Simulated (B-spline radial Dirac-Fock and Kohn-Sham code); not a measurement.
Elastic scattering of 100 keV electrons by the free flerovium atom

Method: relativistic (Dirac) partial waves in the static field of the Dirac-Fock atom with Furness-McCarthy exchange, without polarisation or absorption potentials. Computed with a B-spline atomic structure program.

| θ (°) | dσ/dΩ (a₀²/sr) | Sherman function |
| --- | --- | --- |
| 0 | 1080 | 0.000 |
| 1 | 250 | 0.000 |
| 2 | 56.3 | 0.000 |
| 3 | 18.3 | 0.000 |
| 5 | 3.84 | 0.001 |
| 7 | 1.34 | 0.001 |
| 10 | 0.426 | 0.001 |
| 15 | 0.115 | -0.004 |
| 20 | 0.0452 | -0.010 |
| 25 | 0.0209 | -0.012 |
| 30 | 0.0108 | -0.003 |
| 40 | 0.00368 | 0.064 |
| 50 | 0.00163 | 0.179 |
| 60 | 0.000916 | 0.241 |
| 70 | 0.000632 | 0.159 |
| 80 | 0.000501 | -0.042 |
| 90 | 0.000431 | -0.284 |
| 100 | 0.000390 | -0.500 |
| 110 | 0.000364 | -0.652 |
| 120 | 0.000348 | -0.725 |
| 130 | 0.000338 | -0.721 |
| 140 | 0.000333 | -0.650 |
| 150 | 0.000330 | -0.527 |
| 160 | 0.000330 | -0.370 |
| 170 | 0.000329 | -0.190 |
| 180 | 0.000329 | 0.000 |

The total elastic cross section is 1.22 a₀², the first transport cross section 0.00959 a₀² and the second, weighted with (3/2) sin²θ, 0.0187 a₀². The mean deflection is ⟨1 − cos θ⟩ = 0.00787, and 0.18 % of the collisions scatter beyond 90°.
